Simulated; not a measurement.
Compare A (`[F][Ga]([F])[CH2][SeH]`) with its isomer B (`C[Se][Ga]([F])[F]`).

Gas-phase electronic energies from the program, PBE0-D4/def2-TZVP geometries. CCSD(T)/CBS is the MP2 limit (def2-TZVPP, def2-QZVPP) plus CCSD(T) − MP2 in def2-TZVPP, frozen cores. DFT in def2-TZVPP. B3LYP here is the variant with VWN-RPA as its local correlation; programs differ in this. For Ga, Se outer-core shells are correlated without core-valence functions, which leaves a few kJ/mol of doubt a bond. Scalar relativity is left out up to krypton. One conformer a species, not always the lowest.

A:

Z-matrix (Å, degrees):
```
Ga
F 1 1.743
C 1 1.934 2 125.4
F 1 1.747 2 112.5 3 -174.8
Se 1 3.039 2 122.3 3 -47.7
H 3 1.089 1 111.2 2 12.6
H 3 1.086 1 116.6 2 139.7
H 5 1.470 1 77.7 2 -136.8
```

B:

```xyz
8

C    -1.238   -0.761    0.024
Se   -0.797    1.023   -0.671
Ga    1.411    1.009   -0.097
F     2.119   -0.351    0.740
F     2.529    2.302   -0.421
H    -0.955   -0.846    1.069
H    -2.319   -0.847   -0.075
H    -0.749   -1.528   -0.570
```

Task: Which isomer does CCSD(T)/CBS put lower? Give the gap. (Best estimate.)

Result: The calculation gave: B, by 23.1 kcal/mol.

Task: Give E(B) − E(A) in kcal/mol with BLYP-D4, B3LYP-D4, PBE-D4, HF/def2-TZVPP, CCSD(T)/def2-TZVPP, B3LYP, r2SCAN-D4. (An estimate is asked.)

Result: Computed: BLYP-D4 -24.0, B3LYP-D4 -24.4, PBE-D4 -23.6, HF/def2-TZVPP -26.8, CCSD(T)/def2-TZVPP -23.0, B3LYP -24.7, r2SCAN-D4 -24.4. None reverses the order clearly.

Task: Does the order hold for the free energy at 298.15 K (harmonic terms from PBE0-D4)? (An estimate is asked.)

Result: Computed: Yes: G(B) − G(A) = -21.9 kcal/mol, for one conformer each. Modes under 60 cm⁻¹, often nearly free rotors, make the harmonic entropy too high.

Largest T1 diagnostic: 0.013.

In def2-TZVPP, CCSD(T) changes the Hartree–Fock value by +3.8 kcal/mol (the triples alone add +0.2 kcal/mol) and MP2 changes it by +3.4 kcal/mol. Leaving LDA and LC-ωPBE aside and taking each functional with its dispersion term where it has one, the values, not all of them listed here, spread over 1.8 kcal/mol, from BHLYP-D4 to ωB97M-V. LDA lies +1.7 kcal/mol from PBE without D4.

Wall-clock times of runs on species here (8 atoms): BLYP-D4/def2-TZVPP single point (2 runs), 2.6 to 2.8 s each; LC-wPBE/def2-TZVPP single point (2 runs), 3.4 to 3.5 s each; B3LYP-D4/def2-TZVPP single point (2 runs), 6.5 s each; B97M-V/def2-TZVPP single point (2 runs), 11 to 13 s each; PBE0-D4/def2-TZVP relaxation (2 runs), 43 s to 1.8 min each; CCSD(T)/def2-TZVPP single point (2 runs), 5 to 5.2 min each. They ran on 4 threads of Arm Neoverse V1 or Arm Neoverse V2. The hosts were shared, and the program was a development build.
